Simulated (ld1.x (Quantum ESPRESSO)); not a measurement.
**Building the TM potential for Kr (LDA (PZ), scalar-relativistic).**

Input for ld1.x (Quantum ESPRESSO) 7.5:

```
&input
   title='Kr', zed=36., rel=1, dft='PZ', iswitch=3,
   config='[Ar] 3d10 4s2 4p4',
   nld=3, rlderiv=1.70, eminld=-10.0, emaxld=5.0, deld=0.04
 /
 &inputp
   pseudotype=2, tm=.true., lloc=-1, rcloc=0.60,
   nlcc=.true., rcore=0.60,
   file_pseudopw='Kr.UPF', file_wfcaegen='ae.wfc', file_wfcncgen='nc.wfc', file_beta='beta', file_chi='chi'
 /
3
4S  1  0   2.00   0.00  1.35  1.35  0.0
4P  2  1   4.00   0.00  1.55  1.55  0.0
3D  3  2  10.00   0.00  0.60  0.60  0.0
 &test
   configts(1)='3d10 4s2 4p4'
 /
```

Command:

```bash
ld1.x < Kr.in > Kr.out
```

Resulting log (shortened: banner, matrices, multipoles, cross overlaps and the repeated all-electron block are left out):

```
Program LD1 v.7.5
     --------------------------- All-electron run ----------------------------

     Kr
     scalar relativistic calculation

     atomic number is 36.00
     dft =PZ   lsd =0 sic =0 latt =0  beta=0.20 tr2=1.0E-14
     Exchange-correlation= PZ
                           (   1   1   0   0   0   0   0)
     mesh =1217 r(mesh) = 101.13751 a.u. xmin = -7.00 dx = 0.01250
     1 Ry =  13.60569312 eV, c = 137.03599908

     n l     nl                  e(Ry)          e(Ha)          e(eV)
     1 0     1S 1( 2.00)     -1040.8667      -520.4333    -14161.7126
     2 0     2S 1( 2.00)      -138.7329       -69.3665     -1887.5577
     2 1     2P 1( 6.00)      -122.9998       -61.4999     -1673.4973
     3 0     3S 1( 2.00)       -21.2070       -10.6035      -288.5364
     3 1     3P 1( 6.00)       -16.1969        -8.0984      -220.3700
     3 2     3D 1(10.00)        -7.8736        -3.9368      -107.1261
     4 0     4S 1( 2.00)        -3.4008        -1.7004       -46.2700
     4 1     4P 1( 4.00)        -2.2899        -1.1449       -31.1552

     final scf error:  7.8E-15 reached in  22 iterations

     Etot =   -5570.758648 Ry,   -2785.379324 Ha,  -75794.032632 eV

     Ekin =    5696.494162 Ry,    2848.247081 Ha,   77504.751444 eV
     Encl =  -13382.071748 Ry,   -6691.035874 Ha, -182072.361548 eV
     Eh   =    2299.233661 Ry,    1149.616831 Ha,   31282.667612 eV
     Exc  =    -184.414724 Ry,     -92.207362 Ha,   -2509.090140 eV

     normalization and overlap integrals

     s(1S/1S) =  1.000000  <r> =   0.0415  <r2> =    0.0023  r(max) =   0.0271
     s(2S/2S) =  1.000000  <r> =   0.1838  <r2> =    0.0398  r(max) =   0.1540
     s(2P/2P) =  1.000000  <r> =   0.1602  <r2> =    0.0314  r(max) =   0.1229
     s(3S/3S) =  1.000000  <r> =   0.5313  <r2> =    0.3245  r(max) =   0.4684
     s(3P/3P) =  1.000000  <r> =   0.5411  <r2> =    0.3427  r(max) =   0.4625
     s(3D/3D) =  1.000000  <r> =   0.5550  <r2> =    0.3793  r(max) =   0.4082
     s(4S/4S) =  1.000000  <r> =   1.4983  <r2> =    2.5511  r(max) =   1.3054
     s(4P/4P) =  1.000000  <r> =   1.7351  <r2> =    3.4535  r(max) =   1.4792

     ------------------------ End of All-electron run ------------------------

     --------------------- Generating NC pseudopotential ---------------------

      Generating local potential from pseudized AE potential:
      Matching radius rcloc =   0.6000

      Local pseudo, rcloc= 0.601 Estimated cut-off energy=    66.34 Ry

      Computing core charge for nlcc:

       r > 0.60 : true rho core
       r < 0.60 : rho core = a sin(br)/r    a=  36.01  b=   4.09

      Integrated core pseudo-charge :   8.18

      Wfc   4S  rcut= 1.338  Using Troullier-Martins method

      Wfc   4P  rcut= 1.555  Using Troullier-Martins method

      Wfc   3D  rcut= 0.601  Using Troullier-Martins method

     ------------------- End of pseudopotential generation -------------------

     Computing logarithmic derivative in   1.70788
     Computing logarithmic derivative in   1.70788
     Computing the partial wave expansion
     R is outside the sphere for l=    0 j= 0.00
     R is outside the sphere for l=    1 j= 0.00
     R is outside the sphere for l=    2 j= 0.00

     ---------------------- Testing the pseudopotential ----------------------

     Kr
     scalar relativistic calculation

     atomic number is 36.00   valence charge is 18.00
     dft =PZ   lsd =0 sic =0 latt =0  beta=0.20 tr2=1.0E-14
     mesh =1217 r(mesh) = 101.13751 xmin = -7.00 dx = 0.01250

     n l     nl             e AE (Ry)        e PS (Ry)    De AE-PS (Ry)
     3 2     3D   1(10.00)       -7.87362       -7.87373        0.00011
     1 0     4S   1( 2.00)       -3.40078       -3.40080        0.00002
     2 1     4P   1( 4.00)       -2.28987       -2.28988        0.00001

     eps = 1.5E-16  iter =  6

     Etot =   -5570.758648 Ry,   -2785.379324 Ha,  -75794.032632 eV
     Etotps =  -373.773324 Ry,    -186.886662 Ha,   -5085.445147 eV

     Ekin =     453.628817 Ry,     226.814408 Ha,    6171.934472 eV
     Encl =    -929.831415 Ry,    -464.915707 Ha,  -12651.000885 eV
     Ehrt =     264.591195 Ry,     132.295598 Ha,    3599.946606 eV
     Ecxc =     -63.757066 Ry,     -31.878533 Ha,    -867.459074 eV
     (Ecc =     -20.437280 Ry,     -10.218640 Ha,    -278.063353 eV)
     Epseu=     -98.404855 Ry,     -49.202428 Ha,   -1338.866265 eV

     ---------------------- End of pseudopotential test ----------------------
```

A Bessel basis up to 400 Ry misses an occupied level by 0.08 Ry, so cutoffs were not judged. Note: ghost states, extra bound levels that the all-electron valence spectrum of the same l lacks: s at -565.6 eV, p at -145.3 eV (other channels not judged).

Generation and configuration tests took about 2 s on one core of a shared server CPU.
